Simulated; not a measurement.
Consider the redistribution: `COB(C)N` + `[F][Ge]([F])([Br])[Br]` → `COB(N)Br` + `[CH3][Ge]([F])([F])[Br]`.

Gas-phase electronic energies from the program, PBE0-D4/def2-TZVP geometries. CCSD(T)/CBS adds triple-zeta CCSD(T) − MP2 to the extrapolated MP2 energy (def2 sets, frozen cores). For Br, Ge outer-core shells are correlated without core-valence functions, which leaves a few kJ/mol of doubt a bond. Scalar relativity is left out up to krypton. Each species was taken in one conformer, which may not be the lowest.

| species | CCSD(T)/CBS(def2) energy (Eh) |
| --- | --- |
| `COB(C)N` | -235.69053 |
| `[F][Ge]([F])([Br])[Br]` | -7422.49312 |
| `COB(N)Br` | -2769.18103 |
| `[CH3][Ge]([F])([F])[Br]` | -4889.01358 |

(1) Work out ΔE.

Largest T1 diagnostic among the species: 0.011.

## Answers

(1) ΔE = (-2769.18103) + (-4889.01358) − (-235.69053) − (-7422.49312) = -0.01096 Eh = -0.30 eV.

In def2-TZVPP, CCSD(T) changes the Hartree–Fock value by −0.05 eV (the triples alone add −0.01 eV) and MP2 changes it by −0.09 eV.

Wall-clock times of runs on species here: PBE0-D4/def2-TZVP vibrational analysis (2 runs), 2.3 to 4.7 min each. They ran on 4 threads of Arm Neoverse V1 (where recorded). Some shared hosts; development build.
